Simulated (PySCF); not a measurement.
C3F8. Atoms are numbered in the order given.

```xyz
11

F      1.3863     1.1007     1.0002
C      1.3169     0.0000     0.2353
F      1.3709    -1.0849     1.0241
F      2.3646    -0.0164    -0.6013
C      0.0000     0.0000    -0.5975
F     -0.0003    -1.1048    -1.3808
F      0.0003     1.1048    -1.3808
C     -1.3169     0.0000     0.2353
F     -1.3709     1.0849     1.0241
F     -2.3646     0.0164    -0.6013
F     -1.3863    -1.1007     1.0002
```
Charge 0, spin multiplicity 1.

Geometry: PBE-D3(BJ)/def2-SVP.

These are ωB97X/def2-SVP run with PySCF values and carry that method's errors.

Atomic charges (e):

```tsv
atom	Löwdin	meta-Löwdin	IAO
F1	-0.04	-0.24	[?]
C2	0.14	0.74	[?]
F3	-0.04	-0.25	[?]
F4	-0.04	-0.24	[?]
C5	0.07	0.49	[?]
F6	-0.05	-0.26	[?]
F7	-0.05	-0.26	[?]
C8	0.14	0.74	[?]
F9	-0.04	-0.25	[?]
F10	-0.04	-0.24	[?]
F11	-0.04	-0.24	[?]
```

Q: Fill in the missing entries. (Estimate from the structure and the level; the computed values follow.)

A: 
- F1, IAO: -0.26
- C2, IAO: 0.79
- F3, IAO: -0.26
- F4, IAO: -0.26
- C5, IAO: 0.50
- F6, IAO: -0.26
- F7, IAO: -0.26
- C8, IAO: 0.79
- F9, IAO: -0.26
- F10, IAO: -0.26
- F11, IAO: -0.26

Computed Mayer and Wiberg (Löwdin basis) orders of the bonds:
```json
[
 {"bond": "F1–C2", "Mayer": "1.15", "Wiberg": "1.33"},
 {"bond": "C2–F3", "Mayer": "1.15", "Wiberg": "1.33"},
 {"bond": "C2–F4", "Mayer": "1.16", "Wiberg": "1.34"},
 {"bond": "C2–C5", "Mayer": "0.89", "Wiberg": "0.95"},
 {"bond": "C5–F6", "Mayer": "1.09", "Wiberg": "1.29"},
 {"bond": "C5–F7", "Mayer": "1.09", "Wiberg": "1.29"},
 {"bond": "C5–C8", "Mayer": "0.89", "Wiberg": "0.95"},
 {"bond": "C8–F9", "Mayer": "1.15", "Wiberg": "1.33"},
 {"bond": "C8–F10", "Mayer": "1.16", "Wiberg": "1.34"},
 {"bond": "C8–F11", "Mayer": "1.15", "Wiberg": "1.33"}
]
```
